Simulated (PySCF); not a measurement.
C₅H₆O, SMILES C=C[C@H]1C=CO1. Atoms are numbered in the order given.

```xyz
12

C      1.9825     0.2640     0.7525
C      1.3754    -0.0548    -0.3898
C     -0.0691     0.2058    -0.6798
C     -1.0466    -0.9603    -0.6220
C     -1.6156    -0.3119     0.4018
O     -0.7903     0.7913     0.4492
H      1.4301     0.7539     1.5591
H      3.0425     0.0442     0.9097
H      1.9291    -0.5410    -1.2029
H     -0.1942     0.8594    -1.5608
H     -1.1930    -1.8862    -1.1720
H     -2.4517    -0.4171     1.0979
```

Geometry: ωB97X-D3(BJ)/def2-SVP. The structure was generated by enumeration; whether it is a known compound was not checked. Other conformers were not sampled.

Level of theory: PySCF 2.14.0 with ωB97X-D3(BJ)/def2-SVP.

Harmonic, unscaled wavenumbers; measured fundamentals usually lie a few per cent lower.

Computed harmonic wavenumbers and intensities:
```csv
mode,ν (cm⁻¹),IR (km/mol),moving atoms (share of kinetic energy)
1,121,1.4,"C 58 %, H 31 %, O 11 %"
2,226,1.0,"C 61 %, H 32 %"
3,268,5.1,"C 38 %, H 36 %, O 26 %"
4,463,7.6,"C 57 %, H 33 %, O 10 %"
5,604,18.5,"H 50 %, C 37 %, O 13 %"
6,674,3.3,"C 50 %, H 39 %, O 11 %"
7,717,49.9,"H 76 %, C 19 %"
8,920,15.0,"C 70 %, H 22 %"
9,929,12.7,"H 66 %, C 32 %"
10,944,15.1,"C 42 %, O 32 %, H 26 %"
11,952,28.8,"H 46 %, C 42 %, O 12 %"
12,982,31.4,"H 73 %, C 27 %"
13,1016,10.2,"H 62 %, C 33 %"
14,1039,10.7,"H 83 %, C 15 %"
15,1071,71.7,"H 64 %, C 21 %, O 15 %"
16,1107,11.2,"C 46 %, H 41 %, O 13 %"
17,1184,24.7,"H 51 %, C 37 %, O 13 %"
18,1204,4.9,"H 72 %, C 24 %"
19,1302,6.6,"H 74 %, C 26 %"
20,1330,16.6,"C 47 %, H 45 %, O 8 %"
21,1368,4.6,"H 53 %, C 43 %"
22,1435,9.9,"H 73 %, C 27 %"
23,1675,22.1,"C 88 %, H 12 %"
24,1767,3.2,"C 89 %, H 11 %"
25,3105,15.8,H 92 %
26,3175,4.0,H 94 %
27,3193,7.8,"H 92 %, C 8 %"
28,3251,4.5,"H 91 %, C 9 %"
29,3285,2.4,"H 89 %, C 11 %"
30,3321,1.7,"H 90 %, C 10 %"
```
